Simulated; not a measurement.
Reactions of ClF₂NbS (`[F][Nb]([F])(=[S])[Cl]`).

Isolated molecules relaxed with PBE0-D4/def2-TZVP; ΔE leaves out vibrations. CCSD(T)/CBS adds triple-zeta CCSD(T) − MP2 to the extrapolated MP2 energy (def2 sets, frozen cores). This one scheme is used for every species. DFT in def2-TZVPP. def2 core potentials past Kr. For Br, Ge, Hf, Mg, Nb, Sc outer-core shells are correlated without core-valence functions, which leaves a few kJ/mol of doubt a bond. Scalar relativity is left out up to krypton. Each species was taken in one conformer, which may not be the lowest.

```json
{"reaction": "`[F][Nb]([F])(=[S])[Cl]` + `[OH][Hf]([OH])([OH])[Cl]` → `[F][Nb](=[S])([Cl])[Cl]` + `[OH][Hf]([OH])([OH])[F]`", "CCSD(T)/CBS(def2) (eV)": "?"}
{"reaction": "`[F][Nb]([F])(=[S])[Cl]` + `[F][Ge]([F])([F])[Br]` → `[F][Nb]([F])([F])=[S]` + `[F][Ge]([F])([Cl])[Br]`", "CCSD(T)/CBS(def2) (eV)": "-0.12"}
{"reaction": "`[F][Nb]([F])(=[S])[Cl]` + `[CH3][Mg][CH3]` → `[CH3][Nb]([F])(=[S])[Cl]` + `[CH3][Mg][F]`", "CCSD(T)/CBS(def2) (eV)": "-0.43"}
{"reaction": "`[F][Nb]([F])(=[S])[Cl]` + `[OH][Nb]([OH])([OH])=[S]` → `[OH][Nb]([F])(=[S])[Cl]` + `[OH][Nb]([OH])([F])=[S]`", "CCSD(T)/CBS(def2) (eV)": "-0.15"}
{"reaction": "`[F][Nb]([F])(=[S])[Cl]` + `CC(=N)[SiH3]` → `[CH3][Nb]([F])([F])=[S]` + `N=C([SiH3])Cl`", "CCSD(T)/CBS(def2) (eV)": "1.64"}
{"reaction": "`[F][Nb]([F])(=[S])[Cl]` + `CC([SiH3])=C=N` → `[CH3][Nb]([F])(=[S])[Cl]` + `N=C=C(F)[SiH3]`", "CCSD(T)/CBS(def2) (eV)": "?"}
{"reaction": "`[F][Nb]([F])(=[S])[Cl]` + `[CH3][Sc]([CH3])[NH2]` → `[NH2][Nb]([F])(=[S])[Cl]` + `[CH3][Sc]([CH3])[F]`", "CCSD(T)/CBS(def2) (eV)": "-0.74"}
{"reaction": "`[F][Nb]([F])(=[S])[Cl]` + `[NH2][AlH2]` → `[NH2][Nb]([F])(=[S])[Cl]` + `[F][AlH2]`", "CCSD(T)/CBS(def2) (eV)": "?"}
{"reaction": "`[F][Nb]([F])(=[S])[Cl]` + `O[SiH2]O` → `[OH][Nb]([F])(=[S])[Cl]` + `O[SiH2]F`", "CCSD(T)/CBS(def2) (eV)": "-0.28"}
```

(1) Fill in the missing values. (An estimate is asked.)

Largest T1 diagnostic: 0.023, for `[OH][Nb]([OH])([OH])=[S]`.

Results:

(1) The program gave: `[F][Nb]([F])(=[S])[Cl]` + `[OH][Hf]([OH])([OH])[Cl]` → `[F][Nb](=[S])([Cl])[Cl]` + `[OH][Hf]([OH])([OH])[F]`: -0.10 eV; `[F][Nb]([F])(=[S])[Cl]` + `CC([SiH3])=C=N` → `[CH3][Nb]([F])(=[S])[Cl]` + `N=C=C(F)[SiH3]`: +2.62 eV; `[F][Nb]([F])(=[S])[Cl]` + `[NH2][AlH2]` → `[NH2][Nb]([F])(=[S])[Cl]` + `[F][AlH2]`: -0.39 eV.

Wall-clock times of runs on species here (4 to 12 atoms): PBE0-D4/def2-TZVPP single point (25 runs), 0.3 to 8.6 s each; PBE0-D4/def2-TZVP relaxation (25 runs), 1.4 s to 2.6 min each; PBE0-D4/def2-TZVP vibrational analysis (25 runs), 3 s to 4.1 min each; CCSD(T)/def2-TZVPP single point (25 runs), 0.6 s to 7.9 min each. They ran on 2 to 4 threads of various AMD EPYC, Arm Neoverse and Intel Xeon processors (where recorded). Some hosts were shared, and the program was a development build.
